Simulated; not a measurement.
A nudged elastic band was laid between two geometries of CH7FInNSi (12 atoms, charge 0, multiplicity 1).

Theory: RKS B3LYP-D4/def2-SVP.

```
movable images  : 5
climbing image  : yes
spring          : 5.0 eV/Å²
optimiser       : quadratic models (default)
start path      : through a guess of the saddle point
force threshold : 0.03 eV/Å
iteration limit : 60
end points      : relaxed
```

First end point:

```xyz
12
Properties=species:S:1:pos:R:3
C -2.415 -0.008 0.524
In -0.491 0.938 0.663
F -0.327 2.659 1.630
N 1.387 0.489 -0.003
Si 1.915 -0.884 -0.922
H -3.068 0.621 -0.097
H -2.312 -1.004 0.073
H -2.840 -0.089 1.534
H 2.081 1.189 0.256
H 0.706 -1.729 -1.163
H 2.936 -1.718 -0.211
H 2.505 -0.519 -2.249
```

Last end point:

```xyz
12
Properties=species:S:1:pos:R:3
C -2.132 -0.044 0.460
In -0.021 0.278 0.741
F 0.757 1.517 2.076
N 1.427 0.600 -0.920
Si 2.128 -1.198 -0.584
H -2.406 0.239 -0.565
H -2.363 -1.105 0.627
H -2.679 0.578 1.181
H 1.056 0.730 -1.862
H 0.879 -1.802 -1.254
H 1.330 -1.195 0.878
H 2.101 1.348 -0.745
```

Question: Which bonds break or form, and what moves?

Answer: Bonds broken: Si5–H12. Bonds formed: N4–H12.

Question: What energy profile does the band end with?

Answer: It converged. The highest image is number 4 of 0 to 6, 285.7 kJ/mol above the first end and 214.3 kJ/mol above the last; the last end lies 71.5 kJ/mol above the first. The profile has 2 maxima (images 1, 4) with wells between them (image 3): this band takes more than one step, which may be the mechanism or a detour left from its start path. Neighbouring images differ by up to 2.9 eV, so the band resolves the path poorly. A vibrational analysis at the climbing image gives one clearly imaginary mode, 1523i cm⁻¹: a first-order saddle point. The orbitals stay closed-shell, which can raise the energy where a bond breaks towards radicals; this wasn't checked here.

| image | path coordinate (Å) | energy (kJ/mol) | Si5–H12 (Å) | N4–H12 (Å) |
| --- | --- | --- | --- | --- |
| 0 | 0.00 | 0.0 | 1.50 | 2.70 |
| 1 | 1.73 | 4.0 | 1.49 | 2.65 |
| 2 | 3.47 | 2.6 | 1.49 | 2.66 |
| 3 | 5.20 | 1.2 | 1.50 | 2.68 |
| 4 | 6.94 | 285.7 | 1.62 | 1.37 |
| 5 | 9.57 | 101.7 | 2.53 | 1.02 |
| 6 | 12.19 | 71.5 | 2.55 | 1.02 |

Question: What is the geometry of the highest image?

Answer: 
```xyz
12
Properties=species:S:1:pos:R:3
C -2.132 -0.166 0.994
In -0.375 1.025 0.587
F -0.079 2.747 1.522
N 1.373 0.515 -0.464
Si 1.846 -1.121 -1.318
H -2.254 -0.920 0.206
H -2.002 -0.659 1.968
H -3.004 0.501 1.029
H 1.879 1.324 -0.832
H 1.500 -1.066 -2.785
H 0.819 -2.035 -0.710
H 2.506 -0.201 -0.163
```

Time of the run: 13 min on 2 threads of Intel(R) Xeon(R) Platinum 8259CL CPU @ 2.50GHz (Skylake/Cascade Lake) (shared host), peak memory 0.37 GiB.
